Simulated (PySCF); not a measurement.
## Radial density of Rn(3+) (radon, charge +3)

r2SCANh, [Xe] 4f14 5d10 6s2 6p3, high-spin 4S determinant. Calculation: PySCF 2.14, in aug-cc-pwCVTZ-DK3 with one added diffuse shell each of s, d, f type (12s10p9d6f1g, 138 functions); scalar relativity by spin-free X2C-1e.

```json
{"r (bohr)": "0.0135", "4πr²ρ (e/bohr)": "115.4", "4πr²(ρα − ρβ)": "0.0193"}
{"r (bohr)": "0.0227", "4πr²ρ (e/bohr)": "110.6", "4πr²(ρα − ρβ)": "0.0481"}
{"r (bohr)": "0.0382", "4πr²ρ (e/bohr)": "158.0", "4πr²(ρα − ρβ)": "0.0489"}
{"r (bohr)": "0.0642", "4πr²ρ (e/bohr)": "143.4", "4πr²(ρα − ρβ)": "-0.0082"}
{"r (bohr)": "0.108", "4πr²ρ (e/bohr)": "146.5", "4πr²(ρα − ρβ)": "0.0866"}
{"r (bohr)": "0.182", "4πr²ρ (e/bohr)": "115.2", "4πr²(ρα − ρβ)": "-0.0035"}
{"r (bohr)": "0.306", "4πr²ρ (e/bohr)": "107.0", "4πr²(ρα − ρβ)": "0.1830"}
{"r (bohr)": "0.514", "4πr²ρ (e/bohr)": "52.09", "4πr²(ρα − ρβ)": "0.1292"}
{"r (bohr)": "0.865", "4πr²ρ (e/bohr)": "27.61", "4πr²(ρα − ρβ)": "0.1463"}
{"r (bohr)": "1.45", "4πr²ρ (e/bohr)": "8.654", "4πr²(ρα − ρβ)": "1.0967"}
{"r (bohr)": "2.45", "4πr²ρ (e/bohr)": "2.189", "4πr²(ρα − ρβ)": "1.4842"}
{"r (bohr)": "4.12", "4πr²ρ (e/bohr)": "0.07568", "4πr²(ρα − ρβ)": "0.0685"}
{"r (bohr)": "6.92", "4πr²ρ (e/bohr)": "0.0001448", "4πr²(ρα − ρβ)": "0.0001"}
```

Densities and radii are taken from the X2C orbitals without a picture-change correction, which distorts them close to the nucleus.

Spin-orbit coupling, which splits the p, d and f shells strongly at this Z, is absent. Spin-orbit coupling is strong in this species (close to jj coupling), so the high-spin LS determinant is a model state, not a physical level.

Task: Where is the radial spin density 4πr²(ρα − ρβ) most negative, and why is it negative at all?

Result: Around r = 0.0642 bohr, down to -0.0082 e/bohr: exchange with the open shell polarises the paired shells in an unrestricted calculation.
